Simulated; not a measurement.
Reactions of CH5BFNO, SMILES `NB(O)CF`.

Isolated molecules relaxed with PBE0-D4/def2-TZVP; ΔE leaves out vibrations. CCSD(T)/CBS adds triple-zeta CCSD(T) − MP2 to the extrapolated MP2 energy (def2 sets, frozen cores). This one scheme is used for every species. Functionals use def2-TZVPP. Elements past krypton have def2 core potentials. For Ge, I outer-core shells are correlated without core-valence functions, which leaves a few kJ/mol of doubt a bond. Scalar relativity is left out up to krypton. Each species was taken in one conformer, which may not be the lowest.

```
                                                     reaction  PBE-D4 (kcal/mol)  B2PLYP (kcal/mol)
              `NB(O)CF` + `C=CCOC=O` → `C=CB(N)CF` + `O=COCO`               29.8               32.3
  `NB(O)CF` + `C=CB(N)[SiH2]F` → `NB(O)[SiH2]F` + `C=CB(N)CF`                0.9                1.3
    `NB(O)CF` + `O[Si](O)(F)Cl` → `NB(O)Cl` + `O[Si](O)(F)CF`                4.5                5.4
                `NB(O)CF` + `O[SiH2]F` → `FCO[SiH2]F` + `NBO`               11.3               11.0
                `NB(O)CF` + `IC1C=C1` → `NB(O)C1C=C1` + `FCI`                5.7                6.1
  `NB(O)CF` + `OC[SiH2][SiH3]` → `NB(O)CO` + `FC[SiH2][SiH3]`                2.2                2.1
                `NB(O)CF` + `O[SiH3]` → `NB(O)O[SiH3]` + `CF`              -25.5              -28.2
       `NB(O)CF` + `O[CH2][GeH3]` → `OBCF` + `N[CH](O)[GeH3]`               41.3               43.5
`NB(O)CF` + `C[NH][AlH][OH]` → `NBCF` + `C[NH][Al]([OH])[OH]`               -5.0               -6.7
      `NB(O)CF` + `B[Si](O)(O)F` → `BB(N)O` + `O[Si](O)(F)CF`                3.8                4.1
```

(1) Give the CCSD(T)/CBS values in the same order. (Best estimate.)

Largest T1 diagnostic: 0.015, for `O=COCO`.

Results:

(1) Computed: 32.0, 1.5, 5.9, 12.2, 5.3, 1.7, -28.0, 43.0, -7.0, 3.9 kcal/mol.

Wall-clock times of runs on species here (5 to 13 atoms): PBE-D4/def2-TZVPP single point (29 runs), 0.7 to 5 s each on 2 to 4 threads; PBE0-D4/def2-TZVPP single point (29 runs), 0.55 to 6 s each on 2 to 4 threads; PBE0-D4/def2-TZVP vibrational analysis (19 runs), 7.5 s to 4.2 min each on 2 to 4 threads; CCSD(T)/def2-TZVPP single point (29 runs), 1.5 s to 18 min each on 2 to 4 threads, plus one NVIDIA H100 GPU for one of the runs. They ran on various AMD EPYC, Arm Neoverse and Intel Xeon processors (where recorded). Some hosts and some GPUs were shared with other jobs. The program was a development build.
